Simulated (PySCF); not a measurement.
```xyz
14

Na     0.0381     0.0807    -1.1499
Cl    -0.0547    -0.1247     1.8096
O      2.1836    -0.3619    -0.3105
H      1.7197    -0.3578     0.5732
H      2.7846     0.4026    -0.2435
O      0.3973     2.1907    -0.1881
H     -0.3666     2.7961    -0.1744
H      0.3023     1.6933     0.6720
O     -2.1593     0.4099    -0.3926
H     -2.7548    -0.3581    -0.4702
H     -1.7508     0.2832     0.5091
O     -0.3802    -2.1387    -0.5122
H     -0.3376    -1.7651     0.4125
H      0.3786    -2.7501    -0.5350
```

Charge 0, multiplicity 1.

**Question.** Give the Mulliken and meta-Löwdin atomic charges from TPSSh-D3(BJ)/def2-TZVP // PBE-D3(BJ)/def2-SVP run with PySCF.

**Answer.** 
| atom | Mulliken (e) | meta-Löwdin (e) |
|---|---|---|
| Na1 | 0.54 | 0.79 |
| Cl2 | -0.63 | -0.67 |
| O3 | -0.64 | -0.70 |
| H4 | 0.33 | 0.33 |
| H5 | 0.34 | 0.34 |
| O6 | -0.64 | -0.70 |
| H7 | 0.34 | 0.35 |
| H8 | 0.33 | 0.33 |
| O9 | -0.64 | -0.70 |
| H10 | 0.34 | 0.34 |
| H11 | 0.33 | 0.33 |
| O12 | -0.65 | -0.70 |
| H13 | 0.33 | 0.33 |
| H14 | 0.34 | 0.34 |
